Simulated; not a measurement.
Reactions of CH$_{8}$BNOSi (`COB(N)[SiH3]`).

Calculated with an electronic-structure code (gas phase, PBE0-D4/def2-TZVP geometries, no zero-point term in ΔE). CCSD(T)/CBS is the MP2 limit (def2-TZVPP, def2-QZVPP) plus CCSD(T) − MP2 in def2-TZVPP, frozen cores. This one scheme is used for every species. DFT in def2-TZVPP. Elements past krypton have def2 core potentials. For Br, Ge, I, In outer-core shells are correlated without core-valence functions, which leaves a few kJ/mol of doubt a bond. Scalar relativity is left out up to krypton. Each species was taken in one conformer, which may not be the lowest. Close contacts that the SMILES don't draw, and that count in the energies: Br···B 2.50 Å in `B[SiH](Cl)Br`.

| reaction | ωB97M-V (kJ/mol) | HF/CBS(def2) (kJ/mol) | CCSD(T)/CBS(def2) (kJ/mol) |
| --- | --- | --- | --- |
| `COB(N)[SiH3]` + `CC#[C][GeH3]` → `N[B]([SiH3])[GeH3]` + `CC#COC` | 220 | 237 | 222 |
| `COB(N)[SiH3]` + `C[SiH](N)[AlH2]` → `CO[B]([AlH2])[SiH3]` + `C[SiH](N)N` | 72 | 72 | 70 |
| `COB(N)[SiH3]` + `[SH][In]([Cl])[Cl]` → `COB(N)S` + `[SiH3][In]([Cl])[Cl]` | -35 | -32 | -32 |
| `COB(N)[SiH3]` + `[CH3][GeH2][I]` → `CB(N)[SiH3]` + `C[O][GeH2][I]` | 86 | 83 | 84 |
| `COB(N)[SiH3]` + `NC=C=C=O` → `COB(N)N` + `O=C=C=C[SiH3]` | -74 | -94 | -83 |
| `COB(N)[SiH3]` + `COCI` → `COB([SiH3])I` + `COCN` | 56 | 50 | 54 |
| `COB(N)[SiH3]` + `[BH2][GeH2][O]C` → `COB(N)OC` + `[BH2][GeH2][SiH3]` | -135 | -138 | -136 |
| `COB(N)[SiH3]` + `BCC#C` → `BCB(N)[SiH3]` + `C#COC` | 154 | 173 | 159 |
| `COB(N)[SiH3]` + `B[SiH2]CN` → `BB(N)[SiH3]` + `CO[SiH2]CN` | 8 | 9 | 9 |
| `COB(N)[SiH3]` + `B[SiH](Cl)Br` → `B[SiH]([SiH3])Cl` + `COB(N)Br` | -7 | -44 | -13 |

Largest T1 diagnostic: 0.019, for `NC=C=C=O`.

Wall-clock times of runs on species here (5 to 14 atoms): PBE0-D4/def2-TZVPP single point (31 runs), 1.2 to 9 s each; PBE0-D4/def2-TZVP vibrational analysis (19 runs), 53 s to 6.6 min each. They ran on 2 to 8 threads of various AMD EPYC, Arm Neoverse and Intel Xeon processors (where recorded). Some hosts were shared with other jobs. The program was a development build.
